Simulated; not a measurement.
Results of a calculation; reference values are marked as such.
Task: These are the eigenvalues of the occupied orbitals of an atom or ion with whole-number occupations (eV). Level of theory: non-relativistic Kohn-Sham, TPSS, spin-polarised, spherical densities, point nucleus; meta-GGA in the generalised Kohn-Sham scheme (a radial shooting solver on a logarithmic mesh with Libxc functionals).

orbital  eigenvalue
1s        -138107.6
2s        -33737.04

Which element is it, and in what charge state? The configuration may be excited. Open shells, if any, are filled with parallel spins first.

Result: Z = 102, nobelium, charge +98: No98+ in [He] 2s2. The 1s level, -5075.4 hartree, gives Z - s = 100.8 by -(Z - s)^2/2, which with screening narrows Z to a few neighbours, and with so few levels the electron count can be read from the list.

Run time: the calculation behind this took 0.06 s on one thread (processor not recorded).
